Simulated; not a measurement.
Input file:

```yaml
crystal:
  periodic: [false, false, false]
  atoms:
    - { symbol: Al, position_ang: [-0.122375, -1.693157, 0.471464] }
    - { symbol: "N", position_ang: [-1.052327, -0.122715, -0.363818] }
    - { symbol: F, position_ang: [-0.091155, -2.803648, -0.799302] }
    - { symbol: F, position_ang: [-1.111251, -2.03191, 1.796539] }
    - { symbol: H, position_ang: [1.488144, 0.915346, 0.299831] }
    - { symbol: F, position_ang: [1.378464, -0.976737, 0.847238] }
    - { symbol: H, position_ang: [-0.380539, 0.688352, -0.358495] }
    - { symbol: "N", position_ang: [1.283882, 1.847733, -0.076311] }
    - { symbol: H, position_ang: [-1.8993, 0.148241, 0.155019] }
    - { symbol: H, position_ang: [-1.329396, -0.31212, -1.337147] }
    - { symbol: H, position_ang: [1.207957, 1.922993, -1.088681] }
    - { symbol: H, position_ang: [0.627695, 2.417626, 0.453763] }
basis:
  gaussian: { orbitals: def2-SVP }
hamiltonian:
  xc: revpbe
  dispersion: d4
md:
  timestep: 0.5
  n_steps: 200
  ensemble: nve
  temperature: 100.0
  initial_velocities: maxwell_boltzmann
  seed: 8841
```

Run as:

```bash
$ dft run input.yaml --threads 2 --pin off --max-ram 3072MiB --backend cpu --events-out ev --progress --plain --runs-dir out
```

Hardware: 2 threads of Arm Neoverse V2 (shared host).

Question: Roughly how long does this run take, and how much memory?

Answer: 6.7 min, with a peak of 0.14 GiB, for 201 ionic steps.
